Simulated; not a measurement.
Saddle point of CH$_{8}$N$_{2}$Si, closed shell (CH₈N₂Si ([CH3][SiH]([NH2])[NH2]) → CH₅NSi ([CH3][SiH][NH]) + NH₃ (still joined by a long Si–N bond); bonds formed: N2–H4; bonds broken: N3–H4; bonds weakened to dative contacts: Si1–N2), PBE0-D4/def2-TZVP structure:

```xyz
12
angstrom
Si -0.3359 0.4620 0.1992
N 1.3656 0.4647 -0.5851
N -0.8550 0.8368 -1.3183
H 0.6135 0.7259 -1.4617
H -0.2547 1.4755 1.3009
C -0.6062 -1.1961 1.0162
H 1.8682 -0.4091 -0.6792
H 2.0052 1.2088 -0.3355
H -1.7594 1.0461 -1.7007
H 0.0603 -1.3435 1.8707
H -0.4681 -2.0151 0.3059
H -1.6336 -1.2558 1.3876
```

Energies are electronic, without zero-point energy. Barriers and step energies count from the start structure reached by relaxing down the imaginary mode; all methods use the PBE0-D4 structures, on which another method's saddle can fall below an end. Computed with an electronic-structure code (basis: def2-TZVPP, with def2-QZVPP for the basis limit); correlated methods freeze the cores. B3LYP uses VWN-RPA correlation. Extrapolation: Hartree–Fock as exp(−7.88 √X), correlation as X^−2.97.

| method | barrier (kJ/mol) | step energy (kJ/mol) |
| --- | --- | --- |
| SPW92 | ? | 179.3 |
| PBE-D4 | 191.4 | 180.5 |
| BLYP-D4 | 202.9 | 183.6 |
| r2SCAN-D4 | 208.6 | 193.2 |
| B97M-V | 221.1 | 194.8 |
| PBE0-D4 | 210.5 | 195.6 |
| B3LYP-D4 | 217.5 | 196.2 |
| r2SCAN0-D4 | 220.7 | 202.7 |
| BHLYP-D4 | 239.2 | 212.0 |
| CAM-B3LYP-D4 | 224.0 | 203.9 |
| wB97X-V | ? | 203.8 |
| wB97M-V | 220.4 | 198.8 |
| B2PLYP | ? | 196.7 |
| PBE-QIDH | 220.4 | 201.9 |
| RPA on PBE | 218.5 | 194.6 |
| HF | 274.4 | 230.4 |
| MP2 | 215.3 | 195.7 |
| CCSD | 231.5 | 204.9 |
| CCSD(T) | 221.2 | 197.8 |

(1) Fill in the withheld barriers. (An estimate is asked for; the value comes from the calculation.)

No T1 diagnostic of these runs exceeds 0.014.

Results:

(1) By the calculation: wB97X-V 224.8; B2PLYP 218.8; SPW92 176.6 kJ/mol. Each is the energy of the saddle less that of the start structure, by the same method.

For comparison, the barrier by CCSD(T) at an estimated basis limit (MP2 extrapolated from triple and quadruple zeta, plus CCSD(T) − MP2 in triple zeta) is 221.0 kJ/mol.

Labels in which every atom is bracketed show which atoms are joined, not bond orders.

For scale, one of the runs: CCSD(T)/def2-TZVPP, 247 basis functions, launched by `dft run in.yaml --threads 4 --pin off --events-out ev --progress --plain --max-ram 9574MiB`. Time: 29 s of wall clock on 4 CPU threads of an Intel Xeon 6975P-C; the host was shared. Peak host memory: 5.6 GiB.
